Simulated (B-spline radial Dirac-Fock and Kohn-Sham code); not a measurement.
Model: relaxed Dirac-Fock hole states (ΔSCF) with Breit and QED corrections and a finite nucleus. Program: a B-spline atomic structure program. The model has no electron correlation.

Question: An atom or ion in its tabulated ground configuration has these computed binding energies (the last is its least bound level). Which is it?

| level | binding energy (eV) |
| --- | --- |
| K | 6693.5 |
| L1 | 1285.8 |
| L2,3 | 1194.8 |

Answer: Cr¹⁶⁺: Z = 24 with 8 electrons, [He] 2s2 2p4. The hydrogen-like estimate √(E/Ry) = 22.2 for the K level lies 1.8 below Z; the outermost level, at 1194.8 eV, fixes the charge.

Question: Identify the element and charge state from the binding energies below (tabulated ground configuration; the least bound level is included).

```csv
level,binding energy (eV)
2p1/2,26486.5
3s,7607.3
3p1/2,7185.8
4f5/2,1165.7
5s,1005.4
5p1/2,919.4
5d,678.9
```

Answer: Es²⁴⁺: Z = 99 with 75 electrons, [Xe] 4f14 5d7.

Question: An atom or ion in its tabulated ground configuration has these computed binding energies (the last is its least bound level). Which is it?

```
level  binding energy (eV)
    K             179756.1
   L2              40279.3
   L3              31488.0
   M1              15325.5
   M2              14884.2
   M3              12628.7
 M4,5              11781.6
```

Answer: Hs⁸²⁺: Z = 108 with 26 electrons, [Ar] 3d8. The hydrogen-like estimate √(E/Ry) = 114.9 for the K level lies 6.9 above Z (screening lowers it, relativity raises it); the outermost level, at 11781.6 eV, fixes the charge.
